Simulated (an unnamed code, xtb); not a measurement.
**CHBFO: where a starting geometry ends**

The starting geometry of this gas-phase doublet was built from a drawn formula by distance geometry and a force field; its bonds are those of `[O][BH-]=[C+]F`.

```xyz
5

C     0.9162    0.4290   -1.4162
B     1.0574    1.1142   -0.2385
F     0.7552   -0.2439   -2.5769
O     2.2716    0.9070    0.5732
H     0.1538    1.7884    0.1082
```

Q: Predict what it relaxes into with r2SCAN-D4/def2-SVP.

A: It rearranges to `F[C]1BO1`. Contacts that close: C1–O4 (2.45 → 1.34 Å).

The energy falls by 2.64 eV over 15 steps:

| step | E − E(last) (eV) |
| --- | --- |
| 1 | 2.636 |
| 3 | 1.389 |
| 4 | 0.969 |
| 6 | 0.649 |
| 7 | 0.585 |
| 9 | 0.286 |
| 10 | 0.126 |
| 12 | 0.009 |
| 13 | 0.000 |
| 15 | 0.000 |

Final geometry (Å):

```csv
atom,x (Å),y (Å),z (Å)
C,1.0920,0.4254,-1.2488
B,0.6732,1.3036,-0.2300
F,1.2123,-0.3100,-2.3088
O,2.0172,0.5106,-0.2821
H,0.1593,2.0651,0.5196
```

From the same start GFN2-xTB ends elsewhere, at `O=B[CH]F`.

The end wasn't checked by frequencies. Open shells are spin-unrestricted. Run with the unnamed code, 3.6 min on 1 thread of AMD EPYC (Zen 3) (shared host).
